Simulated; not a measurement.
Reactions of `[CH3][AlH][SiH2]Br`.

Gas-phase electronic energies from the program, PBE0-D4/def2-TZVP geometries. CBS: MP2 limit from def2 TZ/QZ plus the TZ coupled-cluster correction, frozen cores. This one scheme is used for every species. For Br outer-core shells are correlated without core-valence functions, which leaves a few kJ/mol of doubt a bond. Scalar relativity is left out up to krypton. One conformer a species, not always the lowest. Close contacts that the SMILES don't draw, and that count in the energies: Br···Al 2.67 Å in `[CH3][AlH][SiH2]Br`.

Order these by ΔE at CCSD(T)/CBS, lowest first. (Best estimate.)
A. `[CH3][AlH][SiH2]Br` + `C=CCl` → `[CH3][AlH][SiH2]Cl` + `C=CBr`
B. `[CH3][AlH][SiH2]Br` + `BO` → `B[O][AlH][CH3]` + `[SiH3]Br`
C. `[CH3][AlH][SiH2]Br` + `C=NB(C)[SiH3]` → `C=[N][AlH][SiH2]Br` + `CB(C)[SiH3]`
D. `[CH3][AlH][SiH2]Br` + `C#CO` → `C#CO[SiH2]Br` + `[CH3][AlH2]`
E. `[CH3][AlH][SiH2]Br` + `C=N` → `C=N[SiH2]Br` + `[CH3][AlH2]`
F. `[CH3][AlH][SiH2]Br` + `N=C(O)CBr` → `BrC[SiH2]Br` + `[CH3][AlH][C](=N)O`
G. `[CH3][AlH][SiH2]Br` + `C[SiH2]BN` → `C[SiH2][SiH2]Br` + `[CH3][AlH][BH]N`
H. `[CH3][AlH][SiH2]Br` + `C[SiH2]N` → `[CH3][AlH][NH][SiH2]C` + `[SiH3]Br`

B (-132.2 kJ/mol), H (-100.6 kJ/mol), D (-79.2 kJ/mol), E (-25.3 kJ/mol), F (-14.3 kJ/mol), A (+3.4 kJ/mol), G (+24.8 kJ/mol), C (+36.8 kJ/mol).

Largest T1 diagnostic: 0.015, for `C=NB(C)[SiH3]`.

Wall-clock times of runs on species here (5 to 15 atoms): PBE0-D4/def2-TZVP relaxation (23 runs), 3.5 s to 7.7 min each; PBE0-D4/def2-TZVP vibrational analysis (17 runs), 10 s to 5.8 min each. They ran on 2 to 4 threads of various AMD EPYC, Arm Neoverse and Intel Xeon processors (where recorded). Some hosts were shared, and the program was a development build.
